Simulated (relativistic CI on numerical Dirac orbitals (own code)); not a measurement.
Ts⁶⁶⁺: what numerical and physical settings do to a radial Dirac CI calculation

Reference input:

```
atom Ts  Z=117  charge=66  electrons=51
nucleus A=294  rms_radius_fm=6.1289
hamiltonian dirac-coulomb  breit=on  qed=on  c_scale=1
orbitals kli  potential=per-configuration
slater_scale 1
correlation none
mixing on
grid step=0.0125 r_max=3
scf mixing=0.4 start=green max_iterations=150 tolerance=2e-08 node_fill=0.05
configurations
  [Kr] 4d10 4f5
  [Kr] 4d10 4f4 5s
  [Kr] 4d10 4f3 5s2
end
```

Computed lowest total energy -49902.93599 Ha, first excitation 392396.6 cm⁻¹, 30 SCF steps. Runs with settings changed; * marks those that are bad on purpose:

| Changed | Outcome | Lowest level | ΔE (Ha) | First excitation (cm⁻¹) | SCF steps | Message |
| --- | --- | --- | --- | --- | --- | --- |
| SCF mixing 0.7, QED terms off, Slater scale 0.6 | converged | 4f5 4G°_5/2 | -66 | 411427.3 | 27 |  |
| SCF mixing 0.7, node fill of the KLI weights 0.2, SCF tolerance 1e-06 | converged | 4f5 4G°_5/2 | -0.0781 | 392988.0 | 24 |  |
| start potential thomas-fermi, Slater scale 1.2, Breit term off | converged | 4f5 4G°_5/2 | -93 | 395248.8 | 30 |  |
| grid step 0.008, iteration limit 30, SCF tolerance 1e-10 | converged | 4f5 4G°_5/2 | -0.000239 | 392396.5 | 36 |  |
| configuration list: repeat * | refused |  |  |  | 0 | a configuration is listed twice |
| nuclear radius 6128.8982 fm * | converged | 4f5 4G°_5/2 | 32000 | 205070.0 | 30 |  |
